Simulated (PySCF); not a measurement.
The aim was a calculation of C₂H₉BS, singlet, at a GFN2-xTB geometry with PBE0/6-31G, IEF-PCM(water) run with PySCF.

PySCF was given this input:
```python
from pyscf import gto, scf, dft, solvent

mol = gto.Mole()
mol.atom = '''
    B     0.74876336    0.37080981   -0.20518023
    H     1.70884926   -0.24377183   -0.52030380
    C     0.80843910    1.11867143    1.21087965
    H     1.53244600    1.93048857    1.16183246
    H     1.12942402    0.46681741    2.02271045
    H    -0.14164119    1.56529380    1.50544390
    C    -0.03163579    1.13545533   -1.38140737
    H     0.56128551    1.99329240   -1.69488023
    H    -1.00331780    1.52807147   -1.07806736
    H    -0.18624471    0.52787035   -2.27448840
    S    -0.58996990   -1.31731841    0.22296149
    H    -1.65781279   -0.54197650    0.41382356
    H    -0.90810663   -1.52780070   -1.05438700
'''
mol.basis = '6-31g'
mol.verbose = 3
mol.build()

mf = dft.RKS(mol)
mf.xc = 'pbe0'
mf = mf.PCM()
mf.with_solvent.method = 'IEFPCM-SMD'
mf.with_solvent.eps = 78.3553
mf.kernel()
```

What the program printed (banner, timings and long lists left out):

```
WARN: PCM is an experimental feature. It is still in testing.
Features and APIs may be changed in the future.

Traceback (most recent call last):
  File "input.py", line 28, in <module>
  File "<string>", line 2, in kernel
  File "site-packages/pyscf/scf/hf.py", line 2099, in scf
  File "site-packages/pyscf/scf/hf.py", line 132, in kernel
  File "site-packages/pyscf/solvent/_attach_solvent.py", line 88, in get_veff
  File "site-packages/pyscf/solvent/ddcosmo.py", line 764, in kernel
  File "site-packages/pyscf/solvent/pcm.py", line 470, in _get_vind
  File "site-packages/pyscf/solvent/pcm.py", line 445, in build
RuntimeError: Unknown implicit solvent model: IEFPCM-SMD
```

Task: Why isn't this the intended calculation, and what should change?

Result: The model's name is misspelt. The run stops with an error: `RuntimeError: Unknown implicit solvent model: IEFPCM-SMD`. Mend: 'IEF-PCM'.
```diff
 mf = mf.PCM()
-mf.with_solvent.method = 'IEFPCM-SMD'
+mf.with_solvent.method = 'IEF-PCM'
 mf.with_solvent.eps = 78.3553
```
The mended run converges to -504.30637 Eh.
